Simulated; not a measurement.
Lr, 103 electrons, occupied as [Rn] 5f14 7p1 6f2 (not the ground configuration). All-electron calculation, scalar-relativistic Kohn-Sham, LDA (Slater exchange, Perdew-Wang correlation), spin-polarised, spherical densities, finite nucleus; open shells are filled with parallel spins first (spin-orbit coupling, left out, can overturn this in heavy ions); Fermi nuclear charge, rms radius 5.95 fm (estimated from 0.836 A^(1/3) + 0.57 fm). Program: a radial shooting solver on a logarithmic mesh with Libxc functionals.

Radial electron density D(r) = 4 pi r^2 rho(r):

r (bohr)  D(r) (e/bohr)  spin D(r)
0.002817          110.3  0.0000233
0.004005          136.7  0.0000796
0.005695          153.4   0.000231
0.008097          152.5   0.000599
0.01151           138.5    0.00136
0.01637           136.3    0.00255
0.02328           169.7    0.00350
0.03284           207.7    0.00261
0.04669           191.0   0.000116
0.06639           167.0    0.00195
0.0944            203.4    0.00606
0.1342            170.4  -0.000502
0.1909            137.9    0.00621
0.2714            148.9    0.00570
0.3859            73.42    0.00807
0.5443            57.72     0.0177
0.774             43.45  0.0000563
1.101             22.48     0.0687
1.565             9.575     0.0162
2.225             2.141     0.0810
3.164            0.5114      0.353
4.499            0.3995      0.396
6.397            0.2817      0.282
9.023            0.2173      0.217
12.83            0.1014      0.101
18.24           0.01594     0.0159
25.94         0.0005850   0.000585

D(r) has 5 maxima, at r = 0.00668, 0.0356, 0.102, 0.243, 0.558 bohr, and minima at 0.0143, 0.0633, 0.176, 0.491 bohr, inside which lie 1.80, 10.69, 30.31, 63.42 electrons.

Cost: the calculation behind this needed 0.48 s on one thread (processor not recorded).
